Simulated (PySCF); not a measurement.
Compound: 2,3-difluoropyridine, C₅H₃F₂N.
Cartesian coordinates in Å at the GFN2-xTB level; atoms count from 1:
```
atom  x, y, z in Å
F1     2.0294    1.5731    0.2567
C2     1.0177    0.7046    0.1202
C3    -0.2900    1.1529    0.0793
C4    -1.3029    0.2151   -0.0636
C5    -0.9589   -1.1228   -0.1583
N6     0.2933   -1.5493   -0.1185
C7     1.2516   -0.6680    0.0170
F8     2.4980   -1.1403    0.0537
H9    -0.4939    2.2094    0.1583
H10   -2.3346    0.5243   -0.0994
H11   -1.7041   -1.8964   -0.2713
```

The calculation used PySCF 2.14.0, density-fitted response routines, TDDFT CAM-B3LYP/def2-SVPD, vertical, gas phase, core orbitals frozen in the response.

Kohn–Sham orbitals with the atoms that hold most of them (Löwdin shares over 4%, at most four atoms; ? is withheld):

```tsv
orbital	ε (eV)	atoms
LUMO+2	1.32	C4 21%, C3 18%, C5 15%, H10 13%
LUMO+1	0.33	C4 21%, C5 19%, C7 16%, C2 14%
LUMO	?	?
HOMO	-9.07	?
HOMO-1	-9.98	N6 59%, C5 11%, C7 10%, C4 6%
HOMO-2	-10.25	C3 28%, N6 23%, C4 15%, C2 10%
HOMO-3	-13.03	F1 28%, C4 17%, C3 15%, C5 10%
```

(1) Give the leading atoms of the HOMO.

(2) Which atoms hold the LUMO, and with what shares?

(3) What is the LUMO energy, and the HOMO–LUMO gap?

Results:

(1) C5 (bonded to C, N and H) 18%; C2 (bonded to 2 C and F) 18%; C4 (bonded to 2 C and H) 17%; C7 (bonded to C, F and N) 16%.

(2) C3 (bonded to 2 C and H) 25%; N6 (bonded to 2 C) 22%; C2 (bonded to 2 C and F) 13%; C5 (bonded to C, N and H) 11%. By element: carbon 49% or more, nitrogen 22%.

(3) ε(LUMO) = -0.29 eV; the gap is 8.78 eV (0.3227 hartree).

Question: How does S1 compare with the orbital gap of 8.78 eV?

Answer: S1 is at 5.45 eV (f = 0.072), 3.33 eV below the gap, made of HOMO→LUMO (84%), HOMO-2→LUMO+1 (14%). Without the coupling terms of the response equations the lowest excitation would equal the gap.

Question: One configuration dominates each of S1, S2, S3 and S8. Which, and how do the shares of the two leading atoms of either orbital change from the occupied to the empty one?

Answer: 
- S1 (5.45 eV, f 0.072), HOMO→LUMO (84%): C5 18% → 11%, C2 18% → 13%, C3 at most 17% → 25%, N6 at most 17% → 22%
- S2 (5.63 eV, f 0.0036), HOMO-1→LUMO (98%): N6 59% → 22%, C5 11% → 11%, C3 at most 6% → 25%
- S3 (6.20 eV, f 0.0000), HOMO-1→LUMO+1 (99%): N6 59% → at most 15%, C5 11% → 19%, C4 6% → 21%
- S8 (7.61 eV, f 0.414), HOMO-2→LUMO+1 (79%): C3 28% → at most 15%, N6 23% → at most 15%, C4 15% → 21%, C5 at most 11% → 19%

The run took 36 s on one thread, Arm Neoverse V1, no GPU, on a shared host.
